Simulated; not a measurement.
Species: neutral radon. Configuration: [Xe] 4f14 5d10 6p6 5f2 (not the ground configuration).

Method: scalar-relativistic Kohn-Sham, PBEsol, spin-unpolarised, spherical densities, finite nucleus; Fermi nuclear charge, rms radius 5.6915 fm; computed with a radial shooting solver on a logarithmic mesh with Libxc functionals.

Energy parts (eV):
| part | energy |
|---|---|
| total | -640534.36 |
| kinetic | 733874.65 |
| electron-nucleus | -1605463.18 |
| Hartree | 242286.64 |
| exchange-correlation | -11232.47 |

Orbitals (lengths in bohr, moments of r in powers of bohr):
\begin{tabular}{lrrr}
orbital & occ. & eigenvalue (eV) & <r^4> \\ \hline
1s & 2 & -98534.73 & 2.787e-07 \\
2s & 2 & -17957.92 & 0.00003939 \\
2p & 6 & -15238.99 & 0.00003377 \\
3s & 2 & -4415.869 & 0.001401 \\
3p & 6 & -3646.653 & 0.001600 \\
3d & 10 & -2907.418 & 0.001229 \\
4s & 2 & -1064.017 & 0.02960 \\
4p & 6 & -812.0132 & 0.04016 \\
4d & 10 & -534.5880 & 0.05230 \\
4f & 14 & -232.1430 & 0.07182 \\
5s & 2 & -216.6352 & 0.6182 \\
5p & 6 & -142.8689 & 1.047 \\
5d & 10 & -61.0382 & 2.669 \\
5f & 2 & -0.4950 & 22690 \\
6p & 6 & -18.6589 & 46.28 \\
\end{tabular}

The highest occupied level is 5f at -0.495 eV. The density falls to 0.001 e/bohr^3 at r = 4.38 bohr. Summed over all electrons, <r^2> = 275.5 bohr^2, which gives a Langevin (diamagnetic) susceptibility term of -218 x 10^-6 cm^3/mol. The electron density at the nucleus is 4.087e+06 e/bohr^3 (large components only).

Cost: the calculation behind this took 0.21 s of wall time on one thread of Arm Neoverse V2. The host was shared, so the time is rough.
